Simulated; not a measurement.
The neptunium ion Np2+, 91 electrons, occupied as [Rn] 5f5. Method: scalar-relativistic Kohn-Sham, PBEsol, spin-unpolarised, spherical densities, finite nucleus; Fermi nuclear charge, rms radius 5.7436 fm; computed with a radial shooting solver on a logarithmic mesh with Libxc functionals.

Unscreened Slater integrals over Kohn-Sham orbitals (hartree).

integral      value
F0(5f,5f)   0.63342
F2(5f,5f)   0.30578
F4(5f,5f)   0.19636
F6(5f,5f)   0.14296
F0(5f,6p)   0.54444
F2(5f,6p)   0.25102
G2(5f,6p)   0.18431
G4(5f,6p)   0.13241
F0(5f,6s)   0.62130
G3(5f,6s)   0.20660
F0(5f,5d)   0.77172
F2(5f,5d)   0.34744
F4(5f,5d)   0.21892
G1(5f,5d)   0.40047
G3(5f,5d)   0.24583
G5(5f,5d)   0.17481
F0(6p,6p)   0.50085
F2(6p,6p)   0.27384
F0(6p,6s)   0.54840
G1(6p,6s)   0.34023
F0(6p,5d)   0.61300
F2(6p,5d)   0.20076
G1(6p,5d)  0.059103
G3(6p,5d)  0.056107
F0(6s,6s)   0.61986
F0(6s,5d)   0.73112
G2(6s,5d)   0.12648
F0(5d,5d)    1.0402
F2(5d,5d)   0.55083
F4(5d,5d)   0.37503

Derived for the open shells (J is the average intra-shell exchange parameter used in DFT+U). 5f: F4/F2 = 0.642, F6/F2 = 0.468, J = (286 F2 + 195 F4 + 250 F6)/6435 = 0.02509 hartree.

Time and hardware: the calculation behind this took 0.3 s of wall time on one thread (processor not recorded).
